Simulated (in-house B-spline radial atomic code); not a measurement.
Orbital energies and mean radii along the 18-electron series, configuration [Ne] 3s2 3p6. The effective charge is n√(-2ε), a non-relativistic measure. Computed with a B-spline radial code for spherical atoms: non-relativistic Hartree-Fock, average of the configuration, point nuclei.

For ions that NIST doesn't list, the configuration is carried over from the isoelectronic series.

This level leaves out relativity, spin-orbit splitting included, which matters for heavy ions.

```json
{"ion": "Fl96+", "Z": "114", "energy of 3p (Eh)": "-568.88", "mean radius of 3p (bohr)": "0.11915", "energy of 1s (Eh)": "-6140.67", "mean radius of 1s (bohr)": "0.013243", "energy of 2s (Eh)": "-1391.34", "mean radius of 2s (bohr)": "0.054445", "energy of 2p (Eh)": "-1366.57", "mean radius of 2p (bohr)": "0.045797", "effective charge of 3p": "101.19"}
{"ion": "Mc97+", "Z": "115", "energy of 3p (Eh)": "-580.2", "mean radius of 3p (bohr)": "0.11802", "energy of 1s (Eh)": "-6251.9", "mean radius of 1s (bohr)": "0.013127", "energy of 2s (Eh)": "-1417.84", "mean radius of 2s (bohr)": "0.053956", "energy of 2p (Eh)": "-1392.84", "mean radius of 2p (bohr)": "0.045381", "effective charge of 3p": "102.19"}
{"ion": "Lv98+", "Z": "116", "energy of 3p (Eh)": "?", "mean radius of 3p (bohr)": "?", "energy of 1s (Eh)": "?", "mean radius of 1s (bohr)": "?", "energy of 2s (Eh)": "?", "mean radius of 2s (bohr)": "?", "energy of 2p (Eh)": "?", "mean radius of 2p (bohr)": "?", "effective charge of 3p": "?"}
{"ion": "Ts99+", "Z": "117", "energy of 3p (Eh)": "?", "mean radius of 3p (bohr)": "?", "energy of 1s (Eh)": "?", "mean radius of 1s (bohr)": "?", "energy of 2s (Eh)": "?", "mean radius of 2s (bohr)": "?", "energy of 2p (Eh)": "?", "mean radius of 2p (bohr)": "?", "effective charge of 3p": "?"}
{"ion": "Og100+", "Z": "118", "energy of 3p (Eh)": "-614.8", "mean radius of 3p (bohr)": "0.11477", "energy of 1s (Eh)": "-6591.62", "mean radius of 1s (bohr)": "0.012791", "energy of 2s (Eh)": "-1498.84", "mean radius of 2s (bohr)": "0.052539", "energy of 2p (Eh)": "-1473.14", "mean radius of 2p (bohr)": "0.044179", "effective charge of 3p": "105.2"}
```

Q: Fill in the row of Lv98+.

A: energy of 3p (Eh): -591.62; mean radius of 3p (bohr): 0.11692; energy of 1s (Eh): -6364.14; mean radius of 1s (bohr): 0.013013; energy of 2s (Eh): -1444.59; mean radius of 2s (bohr): 0.053475; energy of 2p (Eh): -1419.35; mean radius of 2p (bohr): 0.044973; effective charge of 3p: 103.19.

Q: Fill in the row of Ts99+.

A: energy of 3p (Eh): -603.16; mean radius of 3p (bohr): 0.11584; energy of 1s (Eh): -6477.38; mean radius of 1s (bohr): 0.012901; energy of 2s (Eh): -1471.59; mean radius of 2s (bohr): 0.053003; energy of 2p (Eh): -1446.12; mean radius of 2p (bohr): 0.044572; effective charge of 3p: 104.2.

Q: How does the screening of 3p change?

A: Z less the effective charge goes from 12.81 at Z = 114 to 12.80 at Z = 118.

Cost: 5 timed runs behind this took 0.02 to 0.04 s of wall time each (median 0.03 s), on one thread (processor not recorded).
